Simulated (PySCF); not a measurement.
Ligands exchanged one at a time, In Cl-N(CH3)2. Isolated molecules, 0 K electronic values unless said otherwise. One relaxed conformer stands for each flexible species; it need not be the lowest. Strings in code marks are SMILES.

The T1 excitation (TDA) from two functionals at the same geometries (PBE0-D3(BJ)/def2-SVP), both in PySCF: PBE-D3(BJ)/def2-TZVP and TPSSh-D3(BJ)/def2-TZVP. Excitations are Tamm–Dancoff values on a coarser integration grid. The basis has no diffuse functions, so Rydberg states are missing or too high.

| species | TPSSh-D3(BJ)/def2-TZVP (eV) |
|---|---|
| 0 of 3 Cl replaced by N(CH3)2 | 4.37 |
| 1 of 3 Cl replaced by N(CH3)2 (`C[N](C)[In]([Cl])[Cl]` (C–N–In–Cl torsion 180°)) | 2.58 |
| 2 of 3 Cl replaced by N(CH3)2 | 2.78 |
| 3 of 3 Cl replaced by N(CH3)2 (`C[N](C)[In]([N](C)C)[N](C)C`) | 3.05 |

### Question
What does PBE-D3(BJ)/def2-TZVP give for each?

### Answer

- 0 of 3 Cl replaced by N(CH3)2: 3.88
- 1 of 3 Cl replaced by N(CH3)2 (`C[N](C)[In]([Cl])[Cl]` (C–N–In–Cl torsion 180°)): 2.20
- 2 of 3 Cl replaced by N(CH3)2: 2.37
- 3 of 3 Cl replaced by N(CH3)2 (`C[N](C)[In]([N](C)C)[N](C)C`): 2.61
Over these rows, drawn at random from the members with no instability flagged (it was tested for open shells, ions and some series alone), PBE minus TPSSh-D3(BJ): mean -0.43 eV, from -0.49 eV to -0.39 eV.
